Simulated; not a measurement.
Calculated with an electronic-structure code (gas phase, PBE0-D4/def2-TZVP geometries, no zero-point term in ΔE). CCSD(T)/CBS is the MP2 limit (def2-TZVPP, def2-QZVPP) plus CCSD(T) − MP2 in def2-TZVPP, frozen cores. This one scheme is used for every species. DFT in def2-TZVPP. One conformer a species, not always the lowest.

Reaction (substitution at a C–B bond): `CBC(C)F` + H–F → `CC(F)F` + `BC`

`CBC(C)F`:

Z-matrix (Å, degrees):
```
C
B 1 1.548
H 1 1.091 2 114.1
H 1 1.092 2 114.2 3 -128.9
H 1 1.103 2 104.9 3 116.0
C 2 1.566 1 123.3 3 -22.5
H 2 1.202 1 121.1 3 160.0
F 6 1.402 2 112.8 1 3.7
C 6 1.519 2 113.7 1 -120.1
H 6 1.103 2 107.3 1 120.1
H 9 1.092 6 110.3 2 -59.3
H 9 1.092 6 110.3 2 -179.3
H 9 1.093 6 111.0 2 60.8
```

H–F:

Cartesian coordinates in Å:
```
F 0.095 0.280 -0.352
H -0.095 -0.280 0.352
```

`CC(F)F`:

Cartesian coordinates in Å:
```
C 0.194 -0.650 0.395
C -0.247 0.564 -0.361
F 0.442 0.669 -1.529
F 0.016 1.689 0.359
H 1.264 -0.582 0.599
H -0.004 -1.546 -0.195
H -0.349 -0.718 1.338
H -1.314 0.573 -0.607
```

`BC`:

Cartesian coordinates in Å:
```
B -0.834 0.102 0.258
C 0.637 0.000 -0.213
H -1.100 0.303 1.409
H -1.739 -0.086 -0.505
H 1.359 0.544 0.398
H 0.875 -1.070 -0.076
H 0.802 0.206 -1.272
```

| species | ωB97M-V energy (Eh) |
| --- | --- |
| `CBC(C)F` | -243.80249 |
| H–F | -100.46072 |
| `CC(F)F` | -278.34033 |
| `BC` | -65.90998 |

Task: Work out ΔE.

Result: ΔE = (-278.34033) + (-65.90998) − (-243.80249) − (-100.46072) = 0.01290 Eh = +0.35 eV. CCSD(T)/CBS gives +0.46 eV.

Largest T1 diagnostic among the species: 0.011.

In def2-TZVPP, CCSD(T) changes the Hartree–Fock value by +0.29 eV (the triples alone add +0.02 eV) and MP2 changes it by +0.36 eV. The D4 term adds +0.09 eV with B3LYP and +0.05 eV with PBE0; it sums over pairs of atoms, weighted by their polarisabilities, and B3LYP, whose exchange is more repulsive, gets the larger term.

B3LYP here is the variant with VWN-RPA as its local correlation; programs differ in this.

Wall times of runs on species here (2 to 13 atoms): PBE0-D4/def2-TZVPP single point (4 runs), 0.15 to 2.9 s each on 2 to 4 threads; B97M-V/def2-TZVPP single point (3 runs), 0.45 to 8 s each on 2 threads; wB97M-V/def2-TZVPP single point (4 runs), 0.55 to 9 s each on 2 to 4 threads; PBE0-D4/def2-TZVP relaxation (4 runs), 0.76 to 16 s each on 2 to 4 threads; CCSD(T)/def2-TZVPP single point (4 runs), 0.25 s to 2.9 min each on 2 to 4 threads; PBE0-D4/def2-TZVP vibrational analysis (3 runs), 1.2 to 87 s each on 2 threads. The processor was Arm Neoverse V2 (where recorded). Some hosts were shared, and the program was a development build.
